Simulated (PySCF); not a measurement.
**Correlation energy of Bh⁹⁴⁺ (bohrium, charge +94)**

[Ne] 3s2 3p1, 2P determinant. All numbers are calculated (PySCF 2.14, scalar relativity by spin-free X2C-1e, in an even-tempered Gaussian basis (16 s from 39 bohr⁻², ratio 2.5; 13 p from 51 bohr⁻², ratio 2.5; 4 d from 190 bohr⁻², ratio 2.7; 4 f from 280 bohr⁻², ratio 2.7)). Frozen: 1s2; 11 electrons correlated; the 18 highest virtual orbitals of each spin left out.

```tsv
level	correlation energy (mhartree)
CCSD	-564.40
(T)	-0.11
CCSD(T)	-564.51
```

Diagnostics: T1 = 6.8e-05, D1 = 0.0003, largest double amplitude 0.011.

Spin-orbit coupling, absent here, splits the open shell strongly.

Cost of the coupled-cluster step: about 25 core-seconds, for 11 correlated electrons.

Iterations:

```
CC2 = 0
CCSD nocc = (np.int64(6), np.int64(5)), nmo = (84, 84)
frozen orbitals [[0, 85, 86, 87, 88, 89, 90, 91, 92, 93, 94, 95, 96, 97, 98, 99, 100, 101, 102], [0, 85, 86, 87, 88, 89, 90, 91, 92, 93, 94, 95, 96, 97, 98, 99, 100, 101, 102]]
max_cycle = 100
direct = 0
conv_tol = 1e-08
conv_tol_normt = 1e-06
diis_space = 8
diis_start_cycle = 0
Init t2, MP2 energy = -0.56063594477645
Init E_corr(UCCSD) = -0.56063594477645
cycle = 1  E_corr(UCCSD) = -0.564081436793689  dE = -0.00344549202  norm(t1,t2) = 0.00125963
cycle = 2  E_corr(UCCSD) = -0.564376558935429  dE = -0.000295122142  norm(t1,t2) = 0.00010389
cycle = 3  E_corr(UCCSD) = -0.564400618378438  dE = -2.4059443e-05  norm(t1,t2) = 9.01056e-06
cycle = 4  E_corr(UCCSD) = -0.564400571133314  dE = 4.72451237e-08  norm(t1,t2) = 1.01749e-07
cycle = 5  E_corr(UCCSD) = -0.564400571054592  dE = 7.87214738e-11  norm(t1,t2) = 1.48429e-09
UCCSD converged
E(UCCSD) = -27930.36005477161  E_corr = -0.5644005710545924
UCCSD(T) correction = -0.000111082326322188
```

At this charge the one-electron X2C treatment keeps the bare 1/r₁₂, with no two-electron picture change or Breit term. The effect here is smaller than on the frozen 1s shell; and a scalar Hamiltonian misses the large spin-orbit splitting of the p shells, which matters for ns² → np² pairs.
